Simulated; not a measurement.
Neutral oganesson, 118 electrons, occupied as [Rn] 5f14 6d10 7s2 7p6 (a chosen configuration; the ground configuration is not known).

All-electron calculation, scalar-relativistic Kohn-Sham, PBE, spin-polarised, spherical densities, point nucleus. Program: a radial shooting solver on a logarithmic mesh with Libxc functionals.

Energy parts (hartree):
total: -54493.0261
kinetic: 79189.8683
electron-nucleus: -151770.6896
Hartree: 18849.3361
exchange-correlation: -761.5409

Orbitals (lengths in bohr, moments of r in powers of bohr; r(max) is where P^2 peaks):
orbital  occ.  eigenvalue (hartree)    r(max)   <1/r>      <r^4>
1s          2             -8307.749  0.004349   229.9  4.150e-08
2s          2             -1742.681   0.03019   53.72  4.842e-06
2p          6             -1231.830   0.02961   33.77  7.056e-06
3s          2             -472.9521   0.08896   18.52  0.0001772
3p          6             -338.1765    0.1006   13.25  0.0003036
3d         10             -269.5910   0.08396   11.78  0.0002507
4s          2             -139.3138    0.1982   7.967   0.003300
4p          6             -96.02378    0.2291   6.066   0.006027
4d         10             -70.00512    0.2325   5.388   0.007378
4f         14             -46.96695    0.1950   5.006   0.006480
5s          2             -38.61024    0.3930   3.771    0.04582
5p          6             -24.06133    0.4620   2.937    0.09188
5d         10             -14.37747    0.5064   2.518     0.1518
6s          2              -8.32192    0.7604   1.769     0.6826
5f         14              -5.67774    0.5456   2.112     0.2943
6p          6              -4.10590    0.9354   1.331      1.758
6d         10              -1.32117     1.148  0.9989      5.618
7s          2              -1.05199     1.598  0.7377      17.86
7p          6              -0.26053     2.267  0.4680      112.3

The highest occupied level is 7p at -7.089 eV. The density falls to 0.001 e/bohr^3 at r = 4.78 bohr.

The run behind this took 0.56 s of wall time on one thread of Arm Neoverse N1. The host was shared, so the time is rough.
